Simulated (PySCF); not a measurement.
A table of computed properties in which two entries of one column were swapped by mistake.

```
no.             species (SMILES)  level of the electronic properties  dipole moment  HOMO energy  HOMO–LUMO gap  smallest rotational constant
  1  C[N+](C)(C)[AlH2-][N]1CCCC1                        KT2/pcSseg-1         4.54 D     -4.41 eV        4.25 eV                     0.573 GHz
  2        CC[C@H](O)c1ccc(F)cc1                     B3LYP/def2-SVPD         1.18 D     -6.88 eV        6.03 eV                     0.563 GHz
  3                  PBP (BH5P2)                 CAM-B3LYP/def2-SVPD         0.14 D     -8.56 eV        7.90 eV                     0.521 GHz
  4             C=COC(=O)COC(F)F                      PBE0/def2-SVPD         3.53 D     -7.85 eV        6.83 eV                     2.508 GHz
  5                     CB(Cl)Cl                   wB97X-D/def2-SVPD         1.55 D    -10.91 eV       11.42 eV                     2.091 GHz
```

Geometries and rotational constants: PBE0-D3(BJ)/def2-SVP. Each SMILES stands for a single optimised conformer of the isolated species, non-relativistic unless stated; the electronic structure was computed with PySCF and density fitting.

The conformers computed, where there is a choice (atom-mapped SMILES and torsion angles):
- `[CH3:1][CH2:2][C@H:3]([OH:4])[c:5]1[cH:6][cH:7][c:8]([F:9])[cH:10][cH:11]1`: C1–C2–C3–O4 -174°, C2–C3–C5–C6 -97°, H–O4–C3–C2 -179°
- `[PH2:1][BH:2][PH2:3]`: H–P1–B2–P3 30°, H–P1–B2–P3 133°, H–P3–B2–P1 133°, H–P3–B2–P1 30°

The conformers of `C[N+](C)(C)[AlH2-][N]1CCCC1` and `C=COC(=O)COC(F)F` aren't listed.

**Question.** Which two entries changed places?

**Answer.** The smallest rotational constant of rows 4 and 3. The true values are 0.521 GHz for `C=COC(=O)COC(F)F` (16 atoms, 78 electrons) and 2.508 GHz for `PBP` (BH5P2) (8 atoms, 40 electrons), the smallest and the largest in that column.

**Question.** Restore the column in rising order.

**Answer.** row 4: 0.521 GHz, row 2: 0.563 GHz, row 1: 0.573 GHz, row 5: 2.091 GHz, row 3: 2.508 GHz.

**Question.** Give the restored column in cm⁻¹.

**Answer.** row 1: 0.0191 cm⁻¹, row 2: 0.0188 cm⁻¹, row 3: 0.0837 cm⁻¹, row 4: 0.0174 cm⁻¹, row 5: 0.0698 cm⁻¹.

Wall times: TDDFT wB97X-D/def2-SVPD (7 atoms), 22 s; TDDFT CAM-B3LYP/def2-SVPD (8 atoms), 24 s; TDDFT B3LYP/def2-SVPD (22 atoms), 2.5 min; KT2/pcSseg-1 NMR shielding (29 atoms), 2.6 min; TDDFT PBE0/def2-SVPD (16 atoms), 3.2 min; PBE0-D3(BJ)/def2-SVP geometry optimisation (5 runs, 7 to 29 atoms), 6.7 s to 18 min each. They ran on one thread of Intel Xeon Platinum 8259CL (where recorded). This isn't a like-for-like benchmark. Some hosts were shared with other jobs.
